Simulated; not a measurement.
C₄HIrO₄⁺, that is IrH(CO)4 with one electron fewer. Charge 1, multiplicity 2. Geometry PBE-D4/def2-SVP; atoms count from 1.

```tsv
atom	x (Å)	y (Å)	z (Å)
Ir1	0.0950	-0.0626	0.3281
H2	-0.1954	0.9553	1.5675
C3	0.5811	-1.5086	-1.0494
O4	0.8623	-2.3236	-1.7952
C5	-0.7963	1.2318	-0.8201
O6	-1.3240	2.0110	-1.4696
C7	-1.5217	-0.9711	1.0127
O8	-2.4646	-1.4464	1.4479
C9	1.8778	0.7904	0.3594
O10	2.8859	1.3238	0.4187
```

In the def2 sets Ir takes a core potential; there is no spin–orbit coupling.

(1) Estimate the Mulliken populations from the PBE0/def2-TZVP orbitals of the program.

(2) Where does the spin sit?

(3) And the Mayer bond orders between heavy atoms (over 0.3)?

Answers

(1) 
```csv
atom,charge (e),spin (α − β),d electrons
Ir1,0.68,0.58,7.37
H2,0.12,0.00,–
C3,-0.05,0.01,–
O4,0.05,0.03,–
C5,0.02,0.18,–
O6,0.03,-0.02,–
C7,0.03,0.07,–
O8,0.04,0.04,–
C9,0.03,0.07,–
O10,0.04,0.04,–
```
Mulliken values depend strongly on the basis.

(2) Summed by element: Ir 0.58, H 0.00, C 0.32, O 0.10, of 1 unpaired in all. Largest on single atoms: Ir1 0.58, C5 0.18, C9 0.07.

(3) Ir1–C3 0.61 (2.06 Å); Ir1–C5 0.96 (1.95 Å); Ir1–C7 0.91 (1.98 Å); Ir1–C9 0.91 (1.98 Å); C3–O4 2.47 (1.14 Å); C5–O6 2.43 (1.14 Å); C7–O8 2.45 (1.14 Å); C9–O10 2.45 (1.14 Å).
